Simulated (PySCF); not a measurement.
Spectra and structures to be paired. Computed with TDDFT B3LYP/def2-SVPD, vertical, gas phase, core orbitals frozen in the response (PySCF). Geometries: PBE0-D3(BJ)/def2-SVP; one conformer of each isolated species. Triplets are in the Tamm–Dancoff approximation. Atoms past krypton carry core potentials; spin–orbit coupling is left out.

A. `COC(C)C`
B. `[CH3][Zr]([CH3])([CH3])[CH3]`
C. `C[CH](C)[Sn]([CH3])([CH3])[CH3]`

Lowest singlet levels (six at most, fewer where fewer were computed) with oscillator strengths:

1. 4.65 eV (f 0.000 summed over 3 states); 4.86 eV (f 0.000 summed over 3 states); 5.41 eV (f 0.000 summed over 2 states) [of 10 roots; the last level is left out, as the window may have cut its degenerate partner]; T1 4.42 eV
2. 6.67 eV (f 0.010); 7.31 eV (f 0.018); 7.55 eV (f 0.031); 7.83 eV (f 0.019); 8.13 eV (f 0.010); 8.18 eV (f 0.003); T1 6.55 eV
3. 5.89 eV (f 0.016); 6.54 eV (f 0.036); 6.61 eV (f 0.137 summed over 2 states); 6.67 eV (f 0.000); 6.74 eV (f 0.023); 7.31 eV (f 0.040); T1 5.70 eV

Question: Match each spectrum to its molecule.

Answer: 1 = B, 2 = A, 3 = C.
- A: S1 at 6.67 eV, HOMO→LUMO (98%); Löwdin shares by element: HOMO oxygen 58%, carbon 26% or more (atoms not listed hold the other 16%); LUMO carbon 48% (atoms not listed hold the other 52%); HOMO -7.14 and LUMO 0.46 eV.
- B: S1 at 4.65 eV, HOMO-2/HOMO-1/HOMO→LUMO/LUMO+1 (≥78%); for S1 the Löwdin share of zirconium is 30% in HOMO-1 and 75% in LUMO; HOMO -7.20 and LUMO -0.99 eV.
- C: S1 at 5.89 eV, HOMO→LUMO (99%); Löwdin shares by element: HOMO carbon 50% or more, tin 18% (atoms not listed hold the other 33%); LUMO tin 29%, carbon 20% or more (atoms not listed hold the other 51%); HOMO -6.73 and LUMO -0.09 eV.

A slash joins orbitals within 0.01 eV of each other, whose weights are summed (≥ marks a lower bound).

Cost: 3 timed runs behind this (TDDFT B3LYP/def2-SVPD; inputs of 15 to 23 atoms) needed 39 s to 3.3 min of wall time each, on one thread of AMD EPYC or Intel Xeon at 2.5 GHz (where recorded). Some hosts were shared with other jobs, which can slow a run.
